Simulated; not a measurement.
# Nudged elastic band run: C₂H₈FGa

input.yaml

```yaml
crystal:
  periodic: [false, false, false]
  atoms:
    - { symbol: Ga, position_ang: [-0.084078, 0.298577, 0.198779] }
    - { symbol: H, position_ang: [0.593942, 1.211622, 1.38672] }
    - { symbol: C, position_ang: [0.257497, 0.925678, -1.646165] }
    - { symbol: C, position_ang: [-1.29063, -1.139683, 0.823108] }
    - { symbol: H, position_ang: [1.848583, 0.28104, 1.38843] }
    - { symbol: F, position_ang: [2.239839, -0.503691, 0.974718] }
    - { symbol: H, position_ang: [-0.038577, 1.980002, -1.754926] }
    - { symbol: H, position_ang: [1.335417, 0.867047, -1.858378] }
    - { symbol: H, position_ang: [-0.279493, 0.333218, -2.398888] }
    - { symbol: H, position_ang: [-2.149509, -0.707805, 1.359887] }
    - { symbol: H, position_ang: [-0.759261, -1.79307, 1.530211] }
    - { symbol: H, position_ang: [-1.673731, -1.752937, -0.003497] }
basis:
  gaussian: { orbitals: def2-mTZVP }
hamiltonian:
  xc: pbe
neb:
  order_check: false
  images: 9
  f_tol: 0.05
  max_iterations: 60
  initial_path: linear
  final_atoms:
    - { symbol: Ga, position_ang: [0.19800468, -0.4472844, -0.25657942] }
    - { symbol: H, position_ang: [1.11848131, 1.67527217, 2.12538037] }
    - { symbol: C, position_ang: [0.30043363, 0.86414651, -1.72811941] }
    - { symbol: C, position_ang: [-1.27407823, -1.24200675, 0.79057505] }
    - { symbol: H, position_ang: [1.57865262, 1.11041644, 1.93803912] }
    - { symbol: F, position_ang: [1.81560399, -1.09435497, 0.21815253] }
    - { symbol: H, position_ang: [-0.18909033, 1.80816617, -1.44751858] }
    - { symbol: H, position_ang: [1.34800952, 1.06821919, -1.98264181] }
    - { symbol: H, position_ang: [-0.21121251, 0.48087578, -2.62346413] }
    - { symbol: H, position_ang: [-2.06407089, -0.50805907, 1.0022788] }
    - { symbol: H, position_ang: [-0.89082544, -1.64502333, 1.73676949] }
    - { symbol: H, position_ang: [-1.72990936, -2.07036974, 0.22712698] }
```

Run as:

```bash
$ dft run input.yaml --threads 2 --pin off --max-ram 3072MiB --backend cpu --events-out ev --progress --plain --runs-dir out
```

Output, in part (warnings, iteration lines, the closing report on the highest movable image, with atoms numbered from 0):

```
NEB end point (image 0): max|allowed force component| = 2.126e-2 eV/Å (the criterion of neb.relax_end_points is 1.000e-2)
NEB end point (image 10): max|allowed force component| = 1.321e-2 eV/Å (the criterion of neb.relax_end_points is 1.000e-2)
NEB iter   1: max|band force component| = 2.948e0 eV/Å  barrier→ = 1.3776 eV  barrier← = 2.2057 eV  Δτ_max = 0.2000 Å  (327 SCF iters)
NEB iter   2: max|band force component| = 2.550e0 eV/Å  barrier→ = 0.4472 eV  barrier← = 1.2753 eV  Δτ_max = 0.2000 Å  (299 SCF iters)
NEB iter   3: max|band force component| = 5.018e0 eV/Å  barrier→ = 0.2264 eV  barrier← = 1.0545 eV  Δτ_max = 0.1018 Å  (292 SCF iters)
NEB iter   4: max|band force component| = 9.089e-1 eV/Å  barrier→ = 0.1787 eV  barrier← = 1.0068 eV  Δτ_max = 0.2000 Å  (274 SCF iters)
NEB iter   5: max|band force component| = 3.564e-1 eV/Å  barrier→ = 0.1754 eV  barrier← = 1.0035 eV  CI = image 2  Δτ_max = 0.1141 Å  (279 SCF iters)
NEB iter   6: max|band force component| = 2.316e-1 eV/Å  barrier→ = 0.1727 eV  barrier← = 1.0008 eV  CI = image 2  Δτ_max = 0.0566 Å  (281 SCF iters)
NEB iter   7: max|band force component| = 9.360e-2 eV/Å  barrier→ = 0.1714 eV  barrier← = 0.9995 eV  CI = image 2  Δτ_max = 0.0497 Å  (282 SCF iters)
NEB iter   8: max|band force component| = 1.035e-1 eV/Å  barrier→ = 0.1708 eV  barrier← = 0.9989 eV  CI = image 2  Δτ_max = 0.0249 Å  (287 SCF iters)
NEB iter   9: max|band force component| = 7.102e-2 eV/Å  barrier→ = 0.1707 eV  barrier← = 0.9988 eV  CI = image 2  Δτ_max = 0.0248 Å  (290 SCF iters)
NEB iter  10: max|band force component| = 2.628e-2 eV/Å  barrier→ = 0.1705 eV  barrier← = 0.9986 eV  CI = image 2  Δτ_max = 0.0000 Å  (744 SCF iters)
Total energy: -57287.03657642 eV, -2105.2597636356 hartree
Atom 0 at     0.065170     0.071374     0.101515 Å, force     0.006571     0.004954     0.003416 eV/Å
Atom 1 at     0.738878     1.124580     1.403992 Å, force     0.001128    -0.005200     0.004516 eV/Å
Atom 2 at     0.331453     0.946974    -1.644632 Å, force     0.004677     0.003188     0.005104 eV/Å
Atom 3 at    -1.252964    -1.169565     0.881358 Å, force     0.003205     0.002806     0.007135 eV/Å
Atom 4 at     1.510551     0.415072     1.296437 Å, force    -0.004580     0.017382    -0.000097 eV/Å
Atom 5 at     1.974139    -0.541464     0.782840 Å, force    -0.000023    -0.016214    -0.006061 eV/Å
Atom 6 at    -0.106406     1.955885    -1.637522 Å, force    -0.003034    -0.000393    -0.004243 eV/Å
Atom 7 at     1.406322     1.045525    -1.847940 Å, force    -0.002626     0.000635    -0.000669 eV/Å
Atom 8 at    -0.133021     0.378201    -2.461533 Å, force    -0.001026    -0.004159    -0.001627 eV/Å
Atom 9 at    -2.088703    -0.610448     1.327315 Å, force    -0.003005    -0.001807    -0.001456 eV/Å
Atom 10 at    -0.780288    -1.765160     1.673622 Å, force    -0.002548    -0.000062    -0.001482 eV/Å
Atom 11 at    -1.665133    -1.850976     0.124546 Å, force     0.001260    -0.001130    -0.004536 eV/Å
Dipole moment:    -0.400920     0.125612    -0.145868 e Å
```

It converged. Another band between the same ends (9 images) ends at a top of the same energy, where a vibrational analysis finds 1 clearly imaginary mode. The orbitals stay closed-shell, which can raise the energy where a bond breaks towards radicals; this wasn't checked here.

Final band (atoms are numbered from 1 in the order of the input):

```json
{"image": "0", "path coordinate (Å)": "0.00", "energy (eV)": "0.000", "Ga1–H2 (Å)": "1.64", "H5–F6 (Å)": "0.97", "Ga1–F6 (Å)": "2.58"}
{"image": "1", "path coordinate (Å)": "0.40", "energy (eV)": "0.028", "Ga1–H2 (Å)": "1.67", "H5–F6 (Å)": "0.99", "Ga1–F6 (Å)": "2.39"}
{"image": "2", "path coordinate (Å)": "0.80", "energy (eV)": "0.171", "Ga1–H2 (Å)": "1.81", "H5–F6 (Å)": "1.18", "Ga1–F6 (Å)": "2.12"}
{"image": "3", "path coordinate (Å)": "1.11", "energy (eV)": "-0.110", "Ga1–H2 (Å)": "1.95", "H5–F6 (Å)": "1.49", "Ga1–F6 (Å)": "1.97"}
{"image": "4", "path coordinate (Å)": "1.41", "energy (eV)": "-0.505", "Ga1–H2 (Å)": "2.17", "H5–F6 (Å)": "1.80", "Ga1–F6 (Å)": "1.86"}
{"image": "5", "path coordinate (Å)": "1.72", "energy (eV)": "-0.710", "Ga1–H2 (Å)": "2.40", "H5–F6 (Å)": "2.09", "Ga1–F6 (Å)": "1.82"}
{"image": "6", "path coordinate (Å)": "2.03", "energy (eV)": "-0.795", "Ga1–H2 (Å)": "2.64", "H5–F6 (Å)": "2.37", "Ga1–F6 (Å)": "1.81"}
{"image": "7", "path coordinate (Å)": "2.34", "energy (eV)": "-0.823", "Ga1–H2 (Å)": "2.89", "H5–F6 (Å)": "2.65", "Ga1–F6 (Å)": "1.81"}
{"image": "8", "path coordinate (Å)": "2.65", "energy (eV)": "-0.827", "Ga1–H2 (Å)": "3.11", "H5–F6 (Å)": "2.77", "Ga1–F6 (Å)": "1.81"}
{"image": "9", "path coordinate (Å)": "2.96", "energy (eV)": "-0.828", "Ga1–H2 (Å)": "3.26", "H5–F6 (Å)": "2.84", "Ga1–F6 (Å)": "1.80"}
{"image": "10", "path coordinate (Å)": "3.27", "energy (eV)": "-0.828", "Ga1–H2 (Å)": "3.32", "H5–F6 (Å)": "2.81", "Ga1–F6 (Å)": "1.81"}
```

Run time: 4.1 min on 2 threads of Arm Neoverse V1 (shared host), peak memory 0.16 GiB.
